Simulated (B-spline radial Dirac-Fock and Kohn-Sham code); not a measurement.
Form factor and incoherent scattering function of Ac²⁸⁺

System: actinium as Ac²⁸⁺ in the configuration 1s2 2s2 2p6 3s2 3p6 3d10 4s2 4p6 4d10 4f14 5s1.

Level of theory: Dirac-Fock orbitals of the configuration average with a finite nucleus; a radial atomic solver. f₀ is the Fourier transform of the spherical electron density, S the Waller-Hartree incoherent function, and s = sin θ/λ.

```csv
s (Å⁻¹),f₀,S
0,61.000,0.000
0.05,60.894,0.085
0.1,60.576,0.339
0.15,60.053,0.751
0.2,59.332,1.308
0.25,58.426,1.992
0.3,57.349,2.783
0.35,56.118,3.661
0.4,54.750,4.606
0.45,53.266,5.600
0.5,51.684,6.628
0.6,48.312,8.736
0.7,44.790,10.859
0.8,41.256,12.953
0.9,37.826,14.993
1,34.587,16.960
1.1,31.599,18.842
1.2,28.899,20.630
1.4,24.395,23.936
1.6,21.014,26.932
1.8,18.553,29.689
2,16.767,32.247
2.5,13.881,37.769
3,11.748,41.969
3.5,9.805,45.060
4,8.139,47.410
5,5.962,50.824
6,4.913,53.194
```

f₀ starts at the number of electrons, 61, and has fallen to half at s ≈ 1.14 Å⁻¹. The sum of ⟨r²⟩ over the electrons is 5.785 bohr².

Values without a named source are computed, but for edge energies of neutral atoms, which are taken from tables.
